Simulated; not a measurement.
`N#C[SiH2]Cl` + `[GaH3]` → `N#C[SiH2][GaH2]` + HCl at 298.15 K and 1 bar (formal exchange of groups at the Si–Cl bond).

Computed with an electronic-structure code on PBE0-D4/def2-TZVP structures; ΔE is electronic, products minus reactants. CBS: MP2 limit from def2 TZ/QZ plus the TZ coupled-cluster correction, frozen cores. This one scheme is used for every species. For Ga outer-core shells are correlated without core-valence functions, which leaves a few kJ/mol of doubt a bond. Scalar relativity is left out up to krypton.

| species | CCSD(T)/CBS energy (Eh) | H − E (kJ/mol) | S (J/(mol·K)) |
| --- | --- | --- | --- |
| `N#C[SiH2]Cl` | -842.84721 | 87.3 | 307.3 |
| `[GaH3]` | -1925.70545 | 59.6 | 218.4 |
| `N#C[SiH2][GaH2]` | -2308.14688 | 121.9 | 356.0 |
| HCl | -460.38127 | 26.6 | 186.8 |

H − E and S are ideal-gas, rigid-rotor, harmonic terms from PBE0-D4/def2-TZVP. 1 Eh = 2625.50 kJ/mol, R = 8.31446 J/(mol·K).

Problem. By hand: ΔE, ΔH, ΔS and ΔG.

Solution. ΔE = (-2308.14688) + (-460.38127) − (-842.84721) − (-1925.70545) = 0.02451 Eh = 64.4 kJ/mol. Δ(H − E) = 121.9 + 26.6 − 87.3 − 59.6 = 1.6, so ΔH = 66.0 kJ/mol. ΔS = 356.0 + 186.8 − 307.3 − 218.4 = 17.1 J/(mol·K). ΔG = 66.0 − 298.15 × (17.1)/1000 = 60.9 kJ/mol.

Problem. By hand: the equilibrium constant, and the temperature at which ΔG would vanish if ΔH and ΔS stayed fixed.

Solution. log₁₀ K = −ΔG/(RT ln 10) = -10.7. ΔG = 0 at ΔH/ΔS = 3860 K, far beyond where these terms or the molecules hold.

ΔH outweighs TΔS. A doubt of 5 kJ/mol in ΔE shifts log₁₀ K by 0.9 here. Modes under 60 cm⁻¹, often nearly free rotors, make the harmonic entropy too high. These are equilibria of isolated gas molecules and say nothing of rates. Largest T1 diagnostic: 0.014 (customary marks: 0.02 for closed shells, 0.045 for open ones).

Wall times of runs on species here (2 to 8 atoms): PBE0-D4/def2-TZVP relaxation (4 runs), 0.65 s to 2.6 min each; PBE0-D4/def2-TZVP vibrational analysis (4 runs), 1.5 s to 2.8 min each. They ran on 2 threads of Arm Neoverse V1 (where recorded). Some hosts were shared, and the program was a development build.
